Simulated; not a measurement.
Consider the formal exchange of groups at the Al–O bond: `[OH][AlH2]` + `C=C(C)I` → `C=C(I)[CH2][AlH2]` + H₂O.

Calculated with an electronic-structure code (gas phase, PBE0-D4/def2-TZVP geometries, no zero-point term in ΔE). CBS: MP2 limit from def2 TZ/QZ plus the TZ coupled-cluster correction, frozen cores. This one scheme is used for every species. DFT in def2-TZVPP. B3LYP here is the variant with VWN-RPA as its local correlation; programs differ in this. Elements past krypton have def2 core potentials. For I outer-core shells are correlated without core-valence functions, which leaves a few kJ/mol of doubt a bond. Each species was taken in one conformer, which may not be the lowest. Close contacts that the SMILES don't draw, and that count in the energies: Al···I 2.94 Å in `C=C(I)[CH2][AlH2]`.

`[OH][AlH2]`:

Z-matrix (Å, degrees):
```
Al
O 1 1.696
H 1 1.585 2 119.7
H 1 1.577 2 116.0 3 -180.0
H 2 0.956 1 123.4 3 -0.0
```

`C=C(C)I`:

Cartesian coordinates in Å:
```
C -0.010 -1.278 -0.591
C 0.402 -0.175 0.011
C -0.441 0.999 0.361
I 2.425 0.012 0.555
H 0.649 -2.104 -0.823
H -1.055 -1.371 -0.871
H -0.425 1.185 1.438
H -0.073 1.905 -0.127
H -1.473 0.825 0.049
```

`C=C(I)[CH2][AlH2]`:

Cartesian coordinates in Å:
```
C -1.321 0.114 1.509
C -0.580 -0.330 0.508
I 0.827 -1.905 0.905
C -0.374 0.149 -0.866
Al 1.628 0.187 -0.994
H -1.278 -0.287 2.511
H -2.010 0.931 1.317
H -0.708 -0.600 -1.592
H -0.920 1.081 -1.036
H 2.334 -0.535 -2.219
H 2.403 1.194 -0.043
```

H₂O:

```xyz
3

O     0.374    0.042    0.099
H    -0.156    0.631   -0.443
H    -0.219   -0.672    0.344
```

| level | ΔE (kcal/mol) | difference from CCSD(T)/CBS |
| --- | --- | --- |
| PBE0-D4 | 27.7 | -2.2 |
| B3LYP-D4 | 31.9 | 2.0 |
| ωB97X-V | 31.8 | 1.9 |
| ωB97M-V | 30.8 | 0.9 |
| B2PLYP | 33.8 | 3.9 |
| PBE | 28.4 | -1.5 |
| r2SCAN | 30.1 | 0.2 |
| PBE0 | 29.2 | -0.7 |
| B3LYP | 34.7 | 4.8 |
| CCSD/def2-TZVPP | 32.7 | 2.8 |
| CCSD(T)/def2-TZVPP | 31.1 | 1.2 |
| HF/def2-QZVPP | 39.7 | 9.8 |
| MP2/def2-QZVPP | 29.9 | 0.0 |
| SCS-MP2/def2-QZVPP | 32.2 | 2.3 |
| MP2/CBS(def2) | 29.3 | -0.6 |
| CCSD/CBS(def2) | 31.5 | 1.6 |
| CCSD(T)/CBS | 29.9 | 0 |

Largest T1 diagnostic among the species: 0.012.

The D4 term adds −2.8 kcal/mol with B3LYP and −1.5 kcal/mol with PBE0; it sums over pairs of atoms, weighted by their polarisabilities, and B3LYP, whose exchange is more repulsive, gets the larger term. In def2-TZVPP, CCSD(T) changes the Hartree–Fock value by −8.5 kcal/mol (the triples alone add −1.6 kcal/mol) and MP2 changes it by −9.0 kcal/mol. From PBE to PBE0 (25 % exact exchange), in def2-TZVPP and without D4, ΔE moves by +0.8 kcal/mol.

CCSD(T)/CBS has its own doubt, a few kJ/mol and more with outer-core shells, so smaller differences from it don't rank the levels.

Wall-clock times of runs on species here (3 to 11 atoms): PBE0-D4/def2-TZVPP single point (4 runs), 0.2 to 4.1 s each; B3LYP-D4/def2-TZVPP single point (4 runs), 0.25 to 6.5 s each; wB97M-V/def2-TZVPP single point (4 runs), 0.55 to 15 s each; PBE0-D4/def2-TZVP relaxation (4 runs), 0.8 to 44 s each; PBE0-D4/def2-TZVP vibrational analysis (3 runs), 0.8 s to 4 min each; CCSD(T)/def2-TZVPP single point (4 runs), 0.3 s to 5.1 min each. They ran on 2 to 4 threads of Arm Neoverse V1 (where recorded). Some hosts were shared with other jobs. The program was a development build.
